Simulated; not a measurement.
Species: SnICl, charge 0, singlet. SnICl (SMILES [I][Sn][Cl]).
B3LYP-D3(BJ)/def2-TZVP minimum from the program:
```xyz
3

Sn     0.4524     0.5105     0.9958
Cl     1.3317     2.1130    -0.5460
I     -0.8539    -1.1594    -0.7643
```

Total energies in def2-SVP, 18 correlated electrons, 23 frozen orbitals. Radicals and triplets start from unrestricted determinants; spin-orbit coupling is neglected. Correlated methods leave the cores frozen (noble-gas shells, and filled d and f shells in the p block). Past Kr the def2 sets carry scalar-relativistic core potentials. Spin-orbit terms, left out, reach several kcal/mol for Br and I, and more for heavier atoms.

| method | program | energy (Eh) | minus CCSDT(Q) (mEh) |
|---|---|---|---|
| HF | unnamed code | -969.46947 | 326.60 |
| MP2 | unnamed code | -969.75673 | 39.34 |
| CCSD | unnamed code | -969.78574 | 10.33 |
| CCSD(T) | unnamed code | -969.79427 | 1.79 |
| CCSDT(Q) | unnamed code | -969.79606 | 0.00 |

Rough core times of the program's runs on a shared machine: CCSD(T) under 20 s, CCSDT(Q) 60 s.
